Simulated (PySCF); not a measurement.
The aim was a calculation of C2H6Cl2O2Si, singlet, at a GFN2-xTB geometry with CASSCF(10,8)/STO-3G (PySCF).

PySCF was given this input:
```python
from pyscf import gto, scf, mcscf
import numpy

mol = gto.Mole()
mol.atom = '''
    C    -2.251739    0.703694    1.233911
    O    -0.856559    0.522263    1.179059
    Si    0.073588   -0.105260    0.015019
    Cl   -0.273962   -2.048862   -0.279638
    Cl   -0.190582    0.952520   -1.688290
    O     1.596306   -0.067748    0.523508
    C     2.404583    1.019672    0.905619
    H    -2.761116   -0.260515    1.195426
    H    -2.590118    1.321231    0.400108
    H    -2.476085    1.201329    2.176429
    H     1.962589    1.539852    1.755539
    H     2.519963    1.718271    0.075332
    H     3.376743    0.614970    1.183956
'''
mol.basis = 'sto-3g'
mol.charge = 0
mol.spin = 0
mol.verbose = 4
mol.build()

mf = scf.RHF(mol)
mf.kernel()
mc = mcscf.CASSCF(mf, 8, 10)
mc.fix_spin_(ss=0.0)
mc.max_cycle_macro = 1
mc.kernel()
occ = numpy.linalg.eigvalsh(mc.fcisolver.make_rdm1(mc.ci, mc.ncas, mc.nelecas))[::-1]
ss = mc.fcisolver.spin_square(mc.ci, mc.ncas, mc.nelecas)[0]
print('natural occupations', occ.round(4), ' <S^2>', round(ss, 4))
```

The log (banner, timings and long lists left out):

```
CAS (5e+5e, 8o), ncore = 36, nvir = 9
max_cycle_macro = 1
max_cycle_micro = 4
conv_tol = 1e-07
conv_tol_grad = None
orbital rotation max_stepsize = 0.02
orbital rotation threshold for CI restart = 0.01
augmented hessian ah_max_cycle = 30
augmented hessian ah_conv_tol = 1e-12
augmented hessian ah_linear dependence = 1e-14
augmented hessian ah_level shift = 1e-08
augmented hessian ah_start_tol = 2.5
augmented hessian ah_start_cycle = 3
augmented hessian ah_grad_trust_region = 3
kf_trust_region = 3
kf_interval = 4
ci_response_space = 4
ci_grad_trust_region = 3
with_dep4 0
natorb = False
canonicalization = True
sorting_mo_energy = False
ao2mo_level = 2
internal_rotation = False
******** <class 'pyscf.fci.addons.SpinPenaltyFCISolver'> ********
max. cycles = 50
conv_tol = 1e-08
davidson only = True
linear dependence = 1e-12
level shift = 0.001
max iter space = 12
nroots = 1
pspace_size = 400
spin = None
CASCI E = -1420.91739926253  S^2 = 0.0000000
Set conv_tol_grad to 0.000316228
macro iter   1 ( 21 JK    4 micro), CASSCF E = -1420.92676875723  dE = -9.36949471e-03  S^2 = 0.0000000
               |grad[o]|=0.0142  |grad[c]|= 0.13  |ddm|=0.0715  |maxRot[o]|= 0.27
1-step CASSCF not converged,   1 macro ( 21 JK   4 micro) steps
CASSCF canonicalization
Density matrix diagonal elements [1.99765422 1.99339428 1.99330683 1.99573003 1.99397746 0.00969456
 0.00679697 0.00944565]
CASSCF energy = -1420.92676875723
CASCI E = -1420.92676875723  E(CI) = -17.9634098283302  S^2 = 0.0000000
natural occupations [1.9984 1.997  1.9951 1.9939 1.9906 0.0129 0.0068 0.0053]  <S^2> 0.0
```

Q: Find the mistake and give the fix.

A: max_cycle_macro is too small. The run doesn't converge: `1-step CASSCF not converged,   1 macro ( 21 JK   4 micro) steps`. Mend: leave the default.
```diff
 mc.fix_spin_(ss=0.0)
-mc.max_cycle_macro = 1
 mc.kernel()
```
The mended run converges to -1420.95530 Eh.
